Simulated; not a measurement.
`Cl[SiH2][ZnH]` + `BN[SiH3]` → `BN([SiH3])[SiH2]Cl` + `[ZnH2]` at 700 K and 1 bar (cleavage of the Si–Zn bond).

Isolated molecules relaxed with PBE0-D4/def2-TZVP; ΔE leaves out vibrations. CCSD(T)/CBS adds triple-zeta CCSD(T) − MP2 to the extrapolated MP2 energy (def2 sets, frozen cores). Scalar relativity is left out up to krypton. Each species was taken in one conformer, which may not be the lowest.

```json
{"species": "`Cl[SiH2][ZnH]`", "CCSD(T)/CBS energy (Eh)": "-2529.06736", "H − E (kJ/mol)": "120.0", "S (J/(mol·K))": "400.6"}
{"species": "`BN[SiH3]`", "CCSD(T)/CBS energy (Eh)": "-372.22946", "H − E (kJ/mol)": "227.4", "S (J/(mol·K))": "384.8"}
{"species": "`BN([SiH3])[SiH2]Cl`", "CCSD(T)/CBS energy (Eh)": "-1121.76437", "H − E (kJ/mol)": "283.4", "S (J/(mol·K))": "518.7"}
{"species": "`[ZnH2]`", "CCSD(T)/CBS energy (Eh)": "-1779.54550", "H − E (kJ/mol)": "57.4", "S (J/(mol·K))": "237.3"}
```

H − E and S are ideal-gas, rigid-rotor, harmonic terms from PBE0-D4/def2-TZVP, for one conformer and one mirror image of each species. 1 Eh = 2625.50 kJ/mol, R = 8.31446 J/(mol·K).

Task: By hand: ΔE, ΔH, ΔS and ΔG.

Result: ΔE = (-1121.76437) + (-1779.54550) − (-2529.06736) − (-372.22946) = -0.01305 Eh = -34.3 kJ/mol. Δ(H − E) = 283.4 + 57.4 − 120.0 − 227.4 = -6.6, so ΔH = -40.9 kJ/mol. ΔS = 518.7 + 237.3 − 400.6 − 384.8 = -29.4 J/(mol·K). ΔG = -40.9 − 700 × (-29.4)/1000 = -20.3 kJ/mol.

Task: By hand: the equilibrium constant, and the temperature at which ΔG would vanish if ΔH and ΔS stayed fixed.

Result: log₁₀ K = −ΔG/(RT ln 10) = 1.5. ΔG = 0 at ΔH/ΔS = 1391 K.

TΔS isn't small against ΔH here. A doubt of 5 kJ/mol in ΔE shifts log₁₀ K by 0.4 here. Other conformers and mirror images would add mixing entropy, several J/(mol·K) or more a flexible species. Modes under 60 cm⁻¹, often nearly free rotors, make the harmonic entropy too high. These are equilibria of isolated gas molecules and say nothing of rates. Largest T1 diagnostic: 0.016 (customary marks: 0.02 for closed shells, 0.045 for open ones).

Wall-clock times of runs on species here (3 to 12 atoms): PBE0-D4/def2-TZVP relaxation (4 runs), 3.4 to 76 s each; PBE0-D4/def2-TZVP vibrational analysis (4 runs), 9 s to 2.8 min each. They ran on 2 to 4 threads of AMD EPYC 7B13 or Arm Neoverse V2 (where recorded). Some hosts were shared, so the times are rough. The program was a development build.
